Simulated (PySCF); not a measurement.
C₂H₃O₂ (SMILES [CH2]C(=O)O), doublet, at a GFN2-xTB geometry; HF/6-31G, IEF-PCM(water) (PySCF).

PySCF was given this input:
```python
from pyscf import gto, scf, solvent

mol = gto.M(
    atom='''
C     0.047659    0.082433   -0.051182
O     0.272140    1.158506   -0.578460
O    -1.156745   -0.201742    0.493676
H    -1.749413    0.557359    0.387736
C     0.980188   -0.988971    0.064329
H     0.690192   -1.902860    0.547326
H     1.968976   -0.869389   -0.335668
''',
    basis='6-31g',
    charge=0,
    spin=1,
    verbose=4,
)

mf = scf.UHF(mol)
mf = mf.PCM()
mf.with_solvent.method = 'IEF-PCM'
mf.with_solvent.eps = 78.3553
mf.kernel()
```

Output, abridged:

```
PySCF version 2.14.0

[INPUT] verbose = 4
[INPUT] num. atoms = 7
[INPUT] num. electrons = 31
[INPUT] charge = 0
[INPUT] spin (= nelec alpha-beta = 2S) = 1
[INPUT] symmetry False subgroup None
[INPUT] Mole.unit = angstrom
[INPUT] Symbol           X                Y                Z      unit          X                Y                Z       unit  Magmom
[INPUT]  1 C      0.047659000000   0.082433000000  -0.051182000000 AA    0.090062457371   0.155775793626  -0.096719962507 Bohr   0.0
[INPUT]  2 O      0.272140000000   1.158506000000  -0.578460000000 AA    0.514270067539   2.189259053665  -1.093130974016 Bohr   0.0
[INPUT]  3 O     -1.156745000000  -0.201742000000   0.493676000000 AA   -2.185931245960  -0.381237127822   0.932912434271 Bohr   0.0
[INPUT]  4 H     -1.749413000000   0.557359000000   0.387736000000 AA   -3.305911448754   1.053255863061   0.732714848634 Bohr   0.0
[INPUT]  5 C      0.980188000000  -0.988971000000   0.064329000000 AA    1.852286870585  -1.868884335137   0.121564191867 Bohr   0.0
[INPUT]  6 H      0.690192000000  -1.902860000000   0.547326000000 AA    1.304273853366  -3.595884253390   1.034296240854 Bohr   0.0
[INPUT]  7 H      1.968976000000  -0.869389000000  -0.335668000000 AA    3.720825385842  -1.642907105709  -0.634320588781 Bohr   0.0

nuclear repulsion = 113.963200344959
number of shells = 26
number of NR pGTOs = 100
number of NR cGTOs = 42
basis = 6-31g
ecp = {}

******** <class 'pyscf.solvent._attach_solvent.PCMUHF'> ********
method = PCMUHF
initial guess = minao
damping factor = 0
level_shift factor = 0
DIIS = <class 'pyscf.scf.diis.CDIIS'>
diis_start_cycle = 1
diis_space = 8
diis_damp = 0
SCF conv_tol = 1e-09
SCF conv_tol_grad = None
SCF max_cycles = 50
direct_scf = True
direct_scf_tol = 1e-13
number electrons alpha = 16  beta = 15
******** <class 'pyscf.solvent.pcm.PCM'> (In testing) ********

WARN: PCM is an experimental feature. It is still in testing.
Features and APIs may be changed in the future.

lebedev_order = 29 (302 grids per sphere)
eps = 78.3553
frozen = False
Set gradient conv threshold to 3.16228e-05
PCM E_diel = -0.000238776039781831
Solvent Energy = -0.000238776039781831
init E= -227.797200417564

PCM E_diel = -0.0296956434904802
Solvent Energy = -0.0296956434904802
cycle= 1 E= -226.941276741987  delta_E= 0.856  |g|= 0.537  |ddm|= 1.82
PCM E_diel = -0.0137947905131971
Solvent Energy = -0.0137947905131971
cycle= 2 E= -227.034699886674  delta_E= -0.0934  |g|= 0.371  |ddm|= 0.791
PCM E_diel = -0.0181108499017868
Solvent Energy = -0.0181108499017868
cycle= 3 E= -227.087275771261  delta_E= -0.0526  |g|= 0.0474  |ddm|= 0.325
PCM E_diel = -0.0170225050890215
Solvent Energy = -0.0170225050890215
cycle= 4 E= -227.090096549064  delta_E= -0.00282  |g|= 0.0293  |ddm|= 0.0833
PCM E_diel = -0.0167527547276395
Solvent Energy = -0.0167527547276395
cycle= 5 E= -227.091099168118  delta_E= -0.001  |g|= 0.0162  |ddm|= 0.0431
PCM E_diel = -0.0162678259517472
Solvent Energy = -0.0162678259517472
cycle= 6 E= -227.091878097625  delta_E= -0.000779  |g|= 0.0106  |ddm|= 0.0488
PCM E_diel = -0.0159186831458571
Solvent Energy = -0.0159186831458571
cycle= 7 E= -227.092279786264  delta_E= -0.000402  |g|= 0.00757  |ddm|= 0.0349
PCM E_diel = -0.0155677034152375
Solvent Energy = -0.0155677034152375
cycle= 8 E= -227.092628151787  delta_E= -0.000348  |g|= 0.0052  |ddm|= 0.0378
PCM E_diel = -0.0151433398661003
Solvent Energy = -0.0151433398661003
cycle= 9 E= -227.092883636675  delta_E= -0.000255  |g|= 0.00212  |ddm|= 0.0507
PCM E_diel = -0.014991140530032
Solvent Energy = -0.014991140530032
cycle= 10 E= -227.092912433185  delta_E= -2.88e-05  |g|= 0.000808  |ddm|= 0.0177
PCM E_diel = -0.0149400147349488
Solvent Energy = -0.0149400147349488
cycle= 11 E= -227.092914849827  delta_E= -2.42e-06  |g|= 0.000297  |ddm|= 0.00466
PCM E_diel = -0.0149244928977557
Solvent Energy = -0.0149244928977557
cycle= 12 E= -227.092915081587  delta_E= -2.32e-07  |g|= 0.00011  |ddm|= 0.00136
PCM E_diel = -0.0149181061147155
Solvent Energy = -0.0149181061147155
cycle= 13 E= -227.092915102647  delta_E= -2.11e-08  |g|= 3.94e-05  |ddm|= 0.000612
PCM E_diel = -0.0149199843356102
Solvent Energy = -0.0149199843356102
cycle= 14 E= -227.09291510439  delta_E= -1.74e-09  |g|= 1.38e-05  |ddm|= 0.000223
PCM E_diel = -0.0149193781509798
Solvent Energy = -0.0149193781509798
cycle= 15 E= -227.092915104788  delta_E= -3.99e-10  |g|= 5.49e-06  |ddm|= 7.09e-05
PCM E_diel = -0.014919372748703
Solvent Energy = -0.014919372748703
Extra cycle  E= -227.092915104811  delta_E= -2.25e-11  |g|= 3.44e-06  |ddm|= 7.7e-06
converged SCF energy = -227.092915104811  <S^2> = 0.82146265  2S+1 = 2.0702296
```
